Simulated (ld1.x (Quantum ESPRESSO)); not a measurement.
**Ti: excitation energies, all-electron against TM**

| Quantity | Value |
| --- | --- |
| Element | titanium (Ti) |
| Generator | ld1.x (Quantum ESPRESSO) 7.5 |
| Type | norm-conserving Troullier–Martins (Kleinman–Bylander form) |
| Functional | PBE |
| Relativity | fully relativistic |
| Frozen core | [Ne] |
| Valence charge | 12 |
| Reference configuration | 3s2 3p6 3d2 4s2 4p0 |
| Partial waves | 3p (bound): rc 1.50 bohr; 3d (bound): rc 2.65 bohr; 3s (bound): rc 0.90 bohr |
| Local potential | the s channel |
| Core correction | Bessel-smoothed model core inside 0.80 bohr |

Open shells are filled in proportion to 2j + 1 (rel_dist='average').

Occupied shells without a wave of their own: 4s. They enter only through the test configuration that unscreens the potential, and ld1.x also counts them in the model core charge.

Energies are relative to the spin-unpolarised reference configuration 3s2 3p6 3d2 4s2 4p0; without spin polarisation the order of configurations can differ from experiment. The frozen-core shift is the all-electron ΔE with the core orbitals held at their reference shape minus the fully relaxed ΔE.

ld1.x takes every shell without a wave as core, so the model core holds the 4s electrons as well and exchange and correlation see them twice. This cancels in the reference configuration, but the file is broken for other ones, and its errors say nothing about a proper core correction.

```json
{"valence configuration": "3s2 3p6 3d2 4s1 4p0", "charge": "+1", "ΔE all-electron (eV)": "7.347", "error AE − PS (meV)": "-187", "frozen-core shift (meV)": "0.0"}
{"valence configuration": "3s2 3p6 3d2 4s0 4p0", "charge": "+2", "ΔE all-electron (eV)": "20.919", "error AE − PS (meV)": "-783", "frozen-core shift (meV)": "+0.1"}
{"valence configuration": "3s2 3p6 3d1 4s0 4p0", "charge": "+3", "ΔE all-electron (eV)": "47.867", "error AE − PS (meV)": "-850", "frozen-core shift (meV)": "+0.3"}
{"valence configuration": "3s2 3p6 3d2 4s1.5 4p0", "charge": "+0.5", "ΔE all-electron (eV)": "2.937", "error AE − PS (meV)": "-50", "frozen-core shift (meV)": "0.0"}
{"valence configuration": "3s2 3p6 3d2 4s0 4p2", "charge": "0", "ΔE all-electron (eV)": "6.287", "error AE − PS (meV)": "-123", "frozen-core shift (meV)": "0.0"}
{"valence configuration": "3s2 3p6 3d3 4s0 4p0", "charge": "+1", "ΔE all-electron (eV)": "7.395", "error AE − PS (meV)": "-283", "frozen-core shift (meV)": "+0.6"}
{"valence configuration": "3s2 3p6 3d3 4s1 4p0", "charge": "0", "ΔE all-electron (eV)": "1.106", "error AE − PS (meV)": "+19", "frozen-core shift (meV)": "+0.3"}
```

Levels in the configuration 3s2 3p6 3d3 4s1 4p0:

```tsv
level	all-electron (eV)	pseudo (eV)
3s j=1/2	-59.312	-59.380
3p j=1/2	-36.128	-36.172
3p j=3/2	-35.484	-35.525
3d j=3/2	-1.938	-2.043
3d j=5/2	-1.901	-2.005
4s j=1/2	-3.729	-3.806
```

A Bessel basis up to 400 Ry misses an occupied level by 0.02 Ry, so cutoffs and ghosts were not judged.

Time and hardware: the run behind this took 3 s of wall time on one thread (processor not recorded).
